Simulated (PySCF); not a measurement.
Dipole moment (D) of eight compounds of closed-shell metals: PBE beside PBE0, computed with PySCF for isolated molecules in the bases named; differences from unrounded values. The eight are the first of their class met in an unordered collection, after screening for sound electronic states; none was chosen by its value, except that the dipole had to exceed 0.05 D. Each molecule has one DFT geometry for both levels.

| molecule | basis | PBE0 | PBE | difference |
|---|---|---|---|---|
| Al(Cl)(Me)(Et) (C3H8AlCl), SMILES C[CH2][Al]([CH3])[Cl] | def2-TZVP | 2.13 | 2.05 | -0.08 |
| CH₃Cl₂GaO, SMILES C[O][Ga]([Cl])[Cl] | def2-TZVP | 1.51 | 1.52 | 0.02 |
| Al(F)(Br)(Et) (C2H5AlBrF), SMILES C[CH2][Al]([F])[Br] | def2-TZVP | 2.29 | (withheld) | (withheld) |
| BrGaH3NO, SMILES [NH2][Ga]([OH])[Br] | def2-TZVP | 1.14 | 1.20 | 0.06 |
| C2H6AlBr, SMILES [CH3][Al]([CH3])[Br] | def2-TZVP | 2.20 | (withheld) | (withheld) |
| Al(Cl)(Me)(OSiH3) (CH₆AlClOSi), SMILES [Al]([Cl])([O][SiH3])[CH3] | def2-TZVP | 1.71 | 1.69 | -0.02 |
| Ga(F)2(SeH) (F2GaHSe), SMILES [F][Ga]([F])[SeH] | def2-TZVPD | 2.57 | 2.54 | -0.03 |
| Al(H)2(OH)(HOMe) (CH7AlO2), SMILES CO.[OH][AlH2] (of its parts, which are bonded in the computed structure), neutral, multiplicity 1 | def2-TZVP | 4.25 | (withheld) | (withheld) |

### Question
Some entries are withheld; supply them. (Estimate from the structure and the level; the computed values follow.)

### Answer

- Al(H)2(OH)(HOMe) (CH7AlO2), SMILES CO.[OH][AlH2] (of its parts, which are bonded in the computed structure), neutral, multiplicity 1, PBE: 4.16
- Al(H)2(OH)(HOMe) (CH7AlO2), SMILES CO.[OH][AlH2] (of its parts, which are bonded in the computed structure), neutral, multiplicity 1, difference: -0.08
- C2H6AlBr, SMILES [CH3][Al]([CH3])[Br], PBE: 2.11
- C2H6AlBr, SMILES [CH3][Al]([CH3])[Br], difference: -0.08
- Al(F)(Br)(Et) (C2H5AlBrF), SMILES C[CH2][Al]([F])[Br], PBE: 2.25
- Al(F)(Br)(Et) (C2H5AlBrF), SMILES C[CH2][Al]([F])[Br], difference: -0.05

PBE lies below PBE0 in 6 and above it in 2 of the eight; the mean signed difference is -0.03 and the largest -0.08 D.
